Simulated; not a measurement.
Results of a calculation; reference values are marked as such.
The thorium ion Th+, configuration [Rn] 6d1 7s2 (the NIST ground configuration). Level of theory: scalar-relativistic Kohn-Sham, PBEsol, spin-polarised, spherical densities, point nucleus; open shells are filled with parallel spins first (spin-orbit coupling, left out, can overturn this in heavy ions) (a radial shooting solver on a logarithmic mesh with Libxc functionals).

Normalised radial functions P(r) = r R(r), r in bohr:

r	7s up
0.0006567	0.0185
0.0007645	0.0204
0.0008972	0.0227
0.001053	0.0252
0.001236	0.0278
0.001438	0.0305
0.001688	0.0334
0.001981	0.0364
0.002324	0.0394
0.002706	0.0422
0.003176	0.0449
0.003727	0.0472
0.004373	0.0489
0.005091	0.0497
0.005974	0.0494
0.007011	0.0475
0.008228	0.0437
0.009578	0.0379
0.01124	0.0291
0.01319	0.0176
0.01548	0.0032
0.01802	-0.0127
0.02115	-0.0307
0.02482	-0.0485
0.02912	-0.0637
0.0339	-0.0730
0.03978	-0.0742
0.04669	-0.0637
0.05479	-0.0400
0.06378	-0.0064
0.07485	0.0359
0.08784	0.0761
0.1031	0.1020
0.12	0.1022
0.1408	0.0698
0.1653	0.0074
0.1939	-0.0683
0.2258	-0.1269
0.2649	-0.1461
0.3109	-0.1045
0.3648	-0.0085
0.4247	0.1023
0.4984	0.1913
0.5849	0.2069
0.6864	0.1294
0.7991	-0.0124
0.9377	-0.1806
1.1	-0.3010
1.291	-0.3199
1.503	-0.2268
1.764	-0.0327
2.07	0.2071
2.43	0.4276
2.828	0.5704
3.319	0.6240
3.895	0.5794
4.571	0.4627
5.321	0.3245
6.245	0.1925
7.328	0.0971
8.6	0.0406
10.01	0.0145
11.75	0.0039

7s up: eigenvalue -10.342 eV, 6 radial nodes at r = 0.0160, 0.0654, 0.168, 0.369, 0.790, 1.80 bohr, <r> = 3.68 bohr, 90 % of the charge inside 5.23 bohr.

Run time: the calculation behind this took 0.39 s of wall time on one thread (processor not recorded).
